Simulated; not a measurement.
A structure relaxed at r2SCAN-D4/def2-SVP, charge 0, singlet:

```xyz
19

Ti    0.862    1.585    1.317
N     0.234    0.210    0.259
C     0.955   -0.958   -0.225
C     0.528   -2.257    0.454
C    -1.151    0.399   -0.166
C    -1.280    0.914   -1.596
H     2.031   -0.787   -0.051
H     0.829   -1.042   -1.322
H     0.694   -2.200    1.541
H    -0.536   -2.480    0.282
H     1.112   -3.104    0.059
H    -1.713   -0.545   -0.030
H    -1.629    1.117    0.529
H    -0.768    1.883   -1.695
H    -0.841    0.212   -2.321
H    -2.340    1.052   -1.862
F    -0.146    1.678    2.761
F     0.611    3.077    0.408
F     2.548    1.244    1.657
```

**Question.** Give its formula, name or SMILES.

**Answer.** Ti(NEt2)F3 (C4H10F3NTi).

**Question.** Summarise the bond lengths by kind (pairs closer than 1.2 times the sum of covalent radii, bridged metal pairs left out).

**Answer.** 3 × F–Ti 1.75 to 1.76 Å; 2 × C–C 1.53 Å; 2 × C–N 1.46 Å; 1 × N–Ti 1.85 Å; 1 × C–Ti 2.77 Å; 10 × C–H 1.10 to 1.11 Å. The metal has 4 neighbours: N 1.85 Å, F 1.76 Å, F 1.76 Å, F 1.75 Å.

The relaxation made no stability test and no search for a lower SCF solution.

The r2SCAN-D4/def2-SVP relaxation behind this (19 atoms in its input) took 75 s on 4 threads of Arm Neoverse V2. Launch command: `dft run in.yaml --threads 4 --pin off --events-out ev --progress --plain --max-ram 4787MiB`. The host was shared, and the program was a development build.
